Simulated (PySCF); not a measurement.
Cartesian coordinates in Å; atom numbers follow the order of the lines, from 1:
```xyz
24

Mo   -0.3220    0.1768   -1.7411
O     0.0726   -0.0370    0.4845
C     1.2139    0.5029    1.1543
C     0.9004    0.3613    2.6328
C     0.0419   -0.9000    2.6553
C    -0.7783   -0.7459    1.3875
H     1.3499    1.5435    0.8255
H     2.1054   -0.0766    0.8573
H     1.8069    0.2863    3.2491
H     0.3204    1.2287    2.9860
H     0.6770   -1.7979    2.5931
H    -0.5842   -0.9895    3.5536
H    -1.0624   -1.7004    0.9210
H    -1.6940   -0.1510    1.5504
C    -0.6614    0.3781   -3.6622
O    -0.8585    0.4987   -4.7913
C     1.6000   -0.3501   -2.1875
O     2.6629   -0.6460   -2.4960
C    -2.2678    0.6958   -1.3833
O    -3.3671    0.9849   -1.2405
C     0.2275    2.1441   -1.6957
O     0.5300    3.2489   -1.7311
C    -0.8772   -1.7824   -1.9042
O    -1.1935   -2.8734   -2.0576
```

Geometry: PBE0-D3(BJ)/def2-SVP; GIAO shifts from PySCF, gas phase, scalar relativity only through the core potential, averaged over equivalent atoms.

At PBE0/pcSseg-1 (def2-TZVP on Mo) (335 basis functions):
| atoms | δ (ppm) |
| --- | --- |
| O16 | 431.6 |
| O18/O20/O22/O24 | 417.2 |
| O2 | -4.8 |
| C15 | 227.7 |
| C17/C19/C21/C23 | 215.6 |
| C3/C6 | 78.8 |
| C4/C5 | 29.4 |
| H7/H8/H13/H14 | 3.57 |
| H9/H10/H11/H12 | 1.75 |

δ = σ(ref) − σ, references computed at the same level: H2O for ¹⁷O (σref 334.56); ¹³C (σref 184.41), ¹H (σref 31.27) against TMS.

What do these become at wB97X-D/pcSseg-1 (def2-TZVP on Mo)?

## Answers


| atoms | δ at wB97X-D/pcSseg-1 (def2-TZVP on Mo) | change |
| --- | --- | --- |
| O16 | 431.2 | -0.4 |
| O18/O20/O22/O24 | 418.4 | +1.2 |
| O2 | -16.0 | -11.2 |
| C15 | 230.3 | +2.6 |
| C17/C19/C21/C23 | 218.1 | +2.5 |
| C3/C6 | 78.5 | -0.3 |
| C4/C5 | 29.1 | -0.3 |
| H7/H8/H13/H14 | 3.52 | -0.05 |
| H9/H10/H11/H12 | 1.72 | -0.03 |

Scale: H2O for ¹⁷O (σref 333.19); TMS for ¹³C (σref 184.54) and ¹H (σref 31.38) (reference shieldings calculated alike).

The largest change is at O2 (oxygen bonded to 2 C, Mo). Cost: 335 basis functions. The order of the carbon signals is the same at both levels.

Mo is described by an effective core potential, so it has no shielding of its own here; spin–orbit effects on the atoms bonded to it, which can be large, are absent, and the values of these neighbours are rough. Unscaled 17O shifts of doubly bonded oxygen tend to come out too high, by tens of ppm or more. Experimental scales use liquid or dissolved standards, which lie at an offset from isolated H2O (liquid H2O: subtract about 36 ppm).

Wall time of the runs with 24 atoms in the input: PBE0/pcSseg-1 Mo:def2-TZVP NMR shielding, 85 s; wB97X-D/pcSseg-1 Mo:def2-TZVP NMR shielding, 85 s. They ran on 2 threads of Intel Xeon 6975P-C. This isn't a like-for-like benchmark. The hosts were shared, so the times are rough.
